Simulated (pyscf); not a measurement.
F–HfH(F)–F, singlet

Gas-phase minimum from PySCF at ωB97X-D3(BJ)/def2-SVP, one conformer. 

```xyz
5

F      0.8259     2.1118    -0.5502
Hf     0.2365     0.3066    -0.3938
F      0.6224    -0.4363     1.3183
F     -1.5927     0.0944    -0.8859
H      1.2179    -0.6594    -1.6101
```
Charge 0, spin multiplicity 1.

Bonded distances (Å): F1–Hf2 1.905, Hf2–F3 1.906, Hf2–F4 1.906, Hf2–H5 1.837. Bond angles (°): F1–Hf2–F3 112.4, F1–Hf2–F4 112.4, F1–Hf2–H5 106.2, F3–Hf2–F4 112.5, F3–Hf2–H5 106.4, F4–Hf2–H5 106.4.

Properties at ωB97X-D3(BJ)/def2-SVP:

```json
{
  "harmonic_wavenumbers_unscaled": "149, 155, 155, 528, 529, 685, 692, 692, 1829 cm⁻¹",
  "zero_point_energy": "7.7 kcal/mol",
  "rotational_symmetry_number": "3",
  "Entropy of this conformer at 298 K and 1 atm, rigid rotor and harmonic oscillator, modes under 100 cm⁻¹ raised to 100": "319.4 J/(mol K)",
  "dipole_moment": "0.09 D"
}
```

Single-point totals, which compare only within one level:

```
level                   total energy (hartree)
----------------------  ----------------------
ωB97X-D3(BJ)/def2-TZVP              -348.58046
PBE/def2-TZVP                       -348.27363
r²SCAN/def2-TZVP                    -348.43799
B3LYP-D3(BJ)/def2-TZVP              -348.56121
PBE0-D3(BJ)/def2-TZVP               -348.23308
M06-2X/def2-TZVP                    -348.32739
ωB97M-D3(BJ)/def2-TZVP              -348.54700
```

Elements past Kr carry the def2 core potentials, without spin-orbit coupling.
